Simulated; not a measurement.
## Nudged elastic band run: CH5AlBrCl

The input (input.yaml):

```yaml
crystal:
  periodic: [false, false, false]
  atoms:
    - { symbol: Al, position_ang: [0.027669, 0.018181, 0.063397] }
    - { symbol: Cl, position_ang: [0.132605, -0.483838, 2.166221] }
    - { symbol: C, position_ang: [1.705886, -0.025805, -0.917855] }
    - { symbol: H, position_ang: [1.949162, -1.065549, -1.197174] }
    - { symbol: H, position_ang: [1.660706, 0.558936, -1.851272] }
    - { symbol: H, position_ang: [2.544647, 0.352899, -0.31286] }
    - { symbol: H, position_ang: [-1.425583, -0.060508, -0.556746] }
    - { symbol: Br, position_ang: [-0.012567, 2.734789, 0.836369] }
    - { symbol: H, position_ang: [0.043676, 1.998095, 2.070919] }
basis:
  gaussian: { orbitals: def2-SVP }
hamiltonian:
  xc: pbe0
  dispersion: d4
neb:
  order_check: false
  images: 8
  f_tol: 0.03
  max_iterations: 60
  climbing: false
  final_atoms:
    - { symbol: Al, position_ang: [-0.01934088, 0.57522093, -0.21656704] }
    - { symbol: Cl, position_ang: [0.23284058, -0.14215025, 2.30795655] }
    - { symbol: C, position_ang: [1.70194528, 0.01621742, -0.92954139] }
    - { symbol: H, position_ang: [1.80445047, -1.08127551, -0.94281378] }
    - { symbol: H, position_ang: [1.81284734, 0.36545014, -1.97048723] }
    - { symbol: H, position_ang: [2.54237803, 0.43435914, -0.35373418] }
    - { symbol: H, position_ang: [-1.42456984, -0.08026231, -0.52754528] }
    - { symbol: Br, position_ang: [-0.14785364, 2.7808309, 0.52993713] }
    - { symbol: H, position_ang: [0.12350366, 1.15880955, 2.40379423] }
  initial_path:
    images:
      - { positions_ang: [[0.027669, 0.018181, 0.063397], [0.132605, -0.483838, 2.166221], [1.705886, -0.025805, -0.917855], [1.949162, -1.065549, -1.197174], [1.660706, 0.558936, -1.851272], [2.544647, 0.352899, -0.31286], [-1.425583, -0.060508, -0.556746], [-0.012567, 2.734789, 0.836369], [0.043676, 1.998095, 2.070919]] }
      - { positions_ang: [[0.0211379, 0.01473711, 0.04979953], [0.10318293, -0.37358538, 2.2586585], [1.7053626, -0.0217327, -0.9325615], [1.96690883, -1.06332776, -1.18681811], [1.64015659, 0.5452591, -1.87614975], [2.52930614, 0.39223024, -0.33107094], [-1.40951861, -0.04596894, -0.60564607], [0.01915569, 2.69911795, 0.83873856], [0.05050894, 1.88047039, 2.08604878]] }
      - { positions_ang: [[0.01460681, 0.01129321, 0.03620206], [0.07376085, -0.26333276, 2.351096], [1.70483921, -0.0176604, -0.947268], [1.98465565, -1.06110652, -1.17646222], [1.61960718, 0.5315822, -1.9010275], [2.51396527, 0.43156147, -0.34928189], [-1.39345422, -0.03142989, -0.65454613], [0.05087838, 2.6634469, 0.84110813], [0.05734187, 1.76284579, 2.10117856]] }
      - { positions_ang: [[0.00807571, 0.00784932, 0.02260459], [0.04433878, -0.15308015, 2.44353349], [1.70431581, -0.0135881, -0.9619745], [2.00240248, -1.05888528, -1.16610633], [1.59905778, 0.5179053, -1.92590525], [2.49862441, 0.47089271, -0.36749283], [-1.37738983, -0.01689083, -0.7034462], [0.08260106, 2.62777585, 0.84347769], [0.06417481, 1.64522118, 2.11630833]] }
      - { positions_ang: [[0.00154462, 0.00440543, 0.00900711], [0.0149167, -0.04282753, 2.53597099], [1.70379241, -0.0095158, -0.976681], [2.02014931, -1.05666403, -1.15575044], [1.57850837, 0.50422841, -1.950783], [2.48328354, 0.51022394, -0.38570377], [-1.36132544, -0.00235178, -0.75234626], [0.11432375, 2.5921048, 0.84584726], [0.07100774, 1.52759657, 2.13143811]] }
      - { positions_ang: [[-0.0036787, 0.06629875, -0.0221], [0.02605399, -0.00486222, 2.55171939], [1.70335456, -0.00484664, -0.97797949], [2.00407025, -1.05841143, -1.12748819], [1.59541296, 0.48272998, -1.96402914], [2.48303143, 0.51927507, -0.39024535], [-1.36121287, -0.0045467, -0.74910174], [0.0992919, 2.59722056, 0.81179927], [0.07987748, 1.43434263, 2.16842425]] }
      - { positions_ang: [[-0.00759425, 0.1935293, -0.07071676], [0.07775064, -0.03918423, 2.49077868], [1.70300224, 0.00041937, -0.96586997], [1.95416531, -1.06412745, -1.08131959], [1.64977155, 0.45341002, -1.96564366], [2.49786808, 0.49804609, -0.38111756], [-1.37705211, -0.0234756, -0.69371263], [0.03750552, 2.64312315, 0.74133374], [0.09078402, 1.36545936, 2.22726674]] }
      - { positions_ang: [[-0.01150979, 0.32075984, -0.11933352], [0.12944728, -0.07350624, 2.42983797], [1.70264992, 0.00568539, -0.95376044], [1.90426036, -1.06984347, -1.03515098], [1.70413015, 0.42409006, -1.96725818], [2.51270473, 0.47681711, -0.37198976], [-1.39289135, -0.04240451, -0.63832351], [-0.02428087, 2.68902573, 0.6708682], [0.10169057, 1.29657609, 2.28610924]] }
      - { positions_ang: [[-0.01542534, 0.44799039, -0.16795028], [0.18114393, -0.10782824, 2.36889726], [1.7022976, 0.01095141, -0.94165092], [1.85435542, -1.07555949, -0.98898238], [1.75848874, 0.3947701, -1.96887271], [2.52754138, 0.45558813, -0.36286197], [-1.40873059, -0.06133341, -0.5829344], [-0.08606725, 2.73492832, 0.60040267], [0.11259711, 1.22769282, 2.34495173]] }
      - { positions_ang: [[-0.01934088, 0.57522093, -0.21656704], [0.23284058, -0.14215025, 2.30795655], [1.70194528, 0.01621742, -0.92954139], [1.80445047, -1.08127551, -0.94281378], [1.81284734, 0.36545014, -1.97048723], [2.54237803, 0.43435914, -0.35373418], [-1.42456984, -0.08026231, -0.52754528], [-0.14785364, 2.7808309, 0.52993713], [0.12350366, 1.15880955, 2.40379423]] }
```

Launched with:

```bash
$ dft run input.yaml --threads 2 --pin off --max-ram 3072MiB --backend cpu --events-out ev --progress --plain --runs-dir out
```

Output, in part (warnings, iteration lines, the closing report on the highest movable image, with atoms numbered from 0):

```
NEB end point (image 0): max|allowed force component| = 2.804e-2 eV/Å (the criterion of neb.relax_end_points is 1.000e-2)
NEB end point (image 9): max|allowed force component| = 5.999e-3 eV/Å (the criterion of neb.relax_end_points is 1.000e-2)
NEB iter   1: max|band force component| = 2.028e0 eV/Å  barrier→ = 0.6455 eV  barrier← = 0.6787 eV  Δτ_max = 0.2000 Å  (246 SCF iters)
NEB iter   2: max|band force component| = 6.160e-1 eV/Å  barrier→ = 0.2085 eV  barrier← = 0.2417 eV  Δτ_max = 0.2000 Å  (216 SCF iters)
NEB iter   3: max|band force component| = 6.088e-1 eV/Å  barrier→ = 0.1356 eV  barrier← = 0.1688 eV  Δτ_max = 0.1577 Å  (213 SCF iters)
NEB iter   4: max|band force component| = 4.551e-1 eV/Å  barrier→ = 0.1182 eV  barrier← = 0.1514 eV  Δτ_max = 0.1700 Å  (216 SCF iters)
NEB iter   5: max|band force component| = 7.149e-1 eV/Å  barrier→ = 0.1520 eV  barrier← = 0.1852 eV  Δτ_max = 0.0769 Å  (214 SCF iters)
NEB iter   6: max|band force component| = 2.269e-1 eV/Å  barrier→ = 0.1054 eV  barrier← = 0.1386 eV  Δτ_max = 0.0398 Å  (217 SCF iters)
NEB iter   7: max|band force component| = 6.799e-2 eV/Å  barrier→ = 0.0975 eV  barrier← = 0.1307 eV  Δτ_max = 0.0102 Å  (216 SCF iters)
NEB iter   8: max|band force component| = 2.305e-2 eV/Å  barrier→ = 0.0967 eV  barrier← = 0.1299 eV  Δτ_max = 0.0000 Å  (378 SCF iters)
Total energy: -90254.76984093 eV, -3316.8016147738 hartree
Atom 0 at     0.009662     0.329481    -0.029102 Å, force     0.001598     0.060241    -0.045231 eV/Å
Atom 1 at     0.162132    -0.142577     2.257762 Å, force     0.002303     0.060730     0.032837 eV/Å
Atom 2 at     1.707869     0.001711    -0.911646 Å, force    -0.016763     0.017214    -0.009207 eV/Å
Atom 3 at     1.907967    -1.075170    -1.036755 Å, force    -0.013222    -0.006364     0.007997 eV/Å
Atom 4 at     1.699207     0.452450    -1.918575 Å, force     0.020156    -0.005130     0.001965 eV/Å
Atom 5 at     2.550487     0.440760    -0.355395 Å, force     0.004964    -0.000939     0.003281 eV/Å
Atom 6 at    -1.444923    -0.043882    -0.514217 Å, force    -0.003818    -0.012908     0.007558 eV/Å
Atom 7 at    -0.041916     2.676133     0.835007 Å, force    -0.004015    -0.005499    -0.037519 eV/Å
Atom 8 at     0.075715     1.388294     1.973921 Å, force     0.008797    -0.107345     0.038318 eV/Å
Dipole moment:     0.143210    -0.049910    -0.030119 e Å
```

The run converged. No image climbed, so the highest image needn't sit at the top of the path. The orbitals stay closed-shell, which can raise the energy where a bond breaks towards radicals; this wasn't checked here.

Final band (atoms are numbered from 1 in the order of the input):

| image | path coordinate (Å) | energy (eV) | Br8–H9 (Å) | Cl2–H9 (Å) |
| --- | --- | --- | --- | --- |
| 0 | 0.00 | 0.000 | 1.44 | 2.49 |
| 1 | 0.18 | 0.002 | 1.44 | 2.37 |
| 2 | 0.37 | 0.015 | 1.46 | 2.17 |
| 3 | 0.55 | 0.045 | 1.50 | 1.97 |
| 4 | 0.74 | 0.089 | 1.58 | 1.76 |
| 5 | 0.92 | 0.097 | 1.72 | 1.56 |
| 6 | 1.11 | 0.045 | 1.91 | 1.42 |
| 7 | 1.29 | -0.003 | 2.11 | 1.35 |
| 8 | 1.48 | -0.027 | 2.30 | 1.32 |
| 9 | 1.66 | -0.033 | 2.49 | 1.31 |

Run time: 3.5 min on 2 threads of Arm Neoverse V1, on a shared host, peak memory 0.26 GiB.
